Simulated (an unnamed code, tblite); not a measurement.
Cost and result up the ladder for C24H34N (59 atoms). The state is a doublet with charge 0. Geometry: r2SCAN-D4/def2-SVP.

Cartesian coordinates in Å:
```
C 0.327 0.398 1.586
C -3.082 1.828 1.490
C 1.780 -1.697 1.118
C -1.926 -0.283 0.795
C 2.640 0.363 0.417
C -1.026 1.814 0.057
C 4.189 -1.646 0.321
C 2.391 -2.702 -1.084
C 3.251 -0.640 -1.784
C -2.165 -1.138 -1.624
C -1.200 1.126 -2.421
C -3.210 1.045 -0.891
C 0.721 -1.033 2.003
C 1.634 1.148 1.265
C 3.106 -0.914 1.143
C -2.725 0.398 1.925
C -1.786 2.585 1.156
N -0.675 0.446 0.494
C -3.963 1.764 0.234
C 1.481 -1.661 -0.399
C -2.818 -0.378 -0.460
C 2.064 -0.264 -0.875
C -1.897 1.775 -1.217
C 3.723 -1.942 -1.123
C -1.102 -0.356 -2.316
H -0.093 0.882 2.496
H -3.625 2.347 2.301
H 1.915 -2.737 1.466
H -1.668 -1.313 1.087
H 3.489 1.031 0.184
H -0.099 2.346 -0.203
H 4.455 -2.592 0.826
H 5.107 -1.031 0.295
H 2.437 -3.654 -0.528
H 2.052 -2.928 -2.110
H 4.023 0.147 -1.820
H 2.925 -0.837 -2.821
H -1.768 -2.108 -1.268
H -2.976 -1.406 -2.339
H -0.200 1.576 -2.569
H -1.778 1.413 -3.330
H -3.843 0.997 -1.798
H 1.133 -0.963 3.026
H -0.161 -1.685 2.091
H 2.116 1.375 2.233
H 1.435 2.129 0.806
H 3.469 -0.716 2.169
H -2.140 0.412 2.861
H -3.641 -0.181 2.135
H -1.159 2.695 2.057
H -2.016 3.607 0.805
H -4.905 1.230 0.458
H -4.239 2.784 -0.090
H 0.414 -1.777 -0.629
H -3.728 -0.927 -0.156
H 1.309 0.369 -1.359
H -2.122 2.827 -1.473
H 4.515 -2.464 -1.687
H -0.365 -0.886 -2.929
```

The unnamed code on 4 threads of AMD EPYC 7R13 on a shared host and a share (37 GiB) of an NVIDIA H100 80GB HBM3; xTB runs through tblite. Times are rough, summed over both states, and most runs start from the orbitals of an earlier one. PBE0-D4/def2-TZVP serves as the yardstick here, not as an exact answer. The other state is a singlet, and no other spin of it was run.

The xTB rows come from tblite. Single mean-field runs in def2-TZVP are fitted with def2-universal-jkfit.

Raw xTB energies of ions are shifted by several eV, and xTB has no spin-polarisation term.

```json
{"level": "GFN2-xTB", "functions": "134", "wall time": "-", "vertical IE (eV)": "10.43", "difference from PBE0-D4/def2-TZVP (eV)": "4.14"}
{"level": "GFN1-xTB", "functions": "168", "wall time": "-", "vertical IE (eV)": "11.55", "difference from PBE0-D4/def2-TZVP (eV)": "5.26"}
{"level": "PBE-D4/def2-TZVP", "functions": "979", "wall time": "12 s", "vertical IE (eV)": "5.86", "difference from PBE0-D4/def2-TZVP (eV)": "-0.43"}
{"level": "PBE0-D4/def2-TZVP (with forces)", "functions": "979", "wall time": "17 s", "vertical IE (eV)": "6.29", "difference from PBE0-D4/def2-TZVP (eV)": "0.00"}
{"level": "r2SCAN-D4/def2-TZVP", "functions": "979", "wall time": "18 s", "vertical IE (eV)": "6.10", "difference from PBE0-D4/def2-TZVP (eV)": "-0.19"}
```
